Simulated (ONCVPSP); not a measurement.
PBE ONCV dataset for selenium, scalar-relativistic all-electron reference.

ONCVPSP 4.0.1 input, shortened (lines: element, Z, core and valence counts, functional; n l f; lmax; l rc ep ncon nbas qcut; lloc lpopt rc5 dvloc0; l nproj debl; icmod fcfact rcfact), PBE, scalar-relativistic:

```
  Se 34.00    5    3        4      upf
    1    0    2.00
    2    0    2.00
    2    1    6.00
    3    0    2.00
    3    1    6.00
    3    2   10.00
    4    0    1.50
    4    1    4.50
    3
    0    0.75    0.00    5    8    7.60
    1    1.80    0.00    5    8    4.50
    2    0.65    0.00    5    9   28.40
    3    1.50    0.21    4    7    7.90
    4    5    0.45    6.00
    0    2    2.00
    1    2    3.70
    2    3    1.40
    3    2    1.60
    0    0.00    0.00
```

Q: Does the generator finish with these settings?

A: No. ONCVPSP 4.0.1 stopped with "ERROR pspot: first pseudo wave function has node, program will stop": the optimised pseudo-wave of the first projector has a node, so the radial equation cannot be inverted for a potential. It happened in the s channel.

Cost: the ONCVPSP run behind this lasted 0.46 s of wall time on one thread (processor not recorded).
